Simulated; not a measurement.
Someone proposes this structure and relaxes it. C2H8F2Si2 (intended: SMILES CC[SiH2][SiH](F)F), every atom displaced at random, sigma 0.10 A.

```xyz
14

C     -2.0747     0.1130     0.0823
C     -0.8468     0.5834    -0.1705
Si     0.3400    -0.8173    -0.0312
Si     2.4835    -0.1130    -0.0826
F      2.4949     0.9942    -1.5587
F      3.4209    -1.2618     0.2510
H     -2.5279    -0.5652    -0.6257
H     -2.3906    -0.4730     0.8394
H     -2.9415     1.0436    -0.1297
H     -0.7494     1.2184    -0.8704
H     -0.4270     1.3611     0.8884
H      0.3811    -1.4677     1.3518
H     -0.0410    -1.6482    -1.1127
H      2.8787     1.0325     1.1686
```
Charge 0, spin multiplicity 1.

Does this structure survive relaxation with B3LYP (VWN5)/def2-TZVP, restricted, and what comes out?

After 14 energy evaluations the energy has fallen by 105.0 kcal/mol and the intended bonds are there. Against the start: Newly counted as bonds: C1–H9 (1.29 → 1.09 Å), C2–H11 (1.38 → 1.09 Å), Si4–H14 (1.74 → 1.48 Å). The end point (C1): minimum.

Final geometry:
```xyz
14

C     -2.3465     0.1568     0.0448
C     -0.8858     0.6272    -0.0261
Si     0.3767    -0.7759     0.0748
Si     2.5848     0.0340    -0.0326
F      2.7904     0.8602    -1.3923
F      3.6203    -1.1881    -0.0740
H     -2.5857    -0.5273    -0.7724
H     -2.5536    -0.3653     0.9816
H     -3.0360     1.0017    -0.0208
H     -0.7115     1.1756    -0.9571
H     -0.6809     1.3354     0.7832
H      0.2320    -1.5142     1.3577
H      0.1791    -1.7426    -1.0363
H      3.0169     0.9224     1.0696
```

Bonds are judged by distance (1.2 times the sum of covalent radii, 1.32 for bridging hydrogen, 1.5 where pieces are held stiffly; atoms across a flat four-ring of two O, N, S or halogen bridges, and doubly bridged s-block atoms, are not joined).
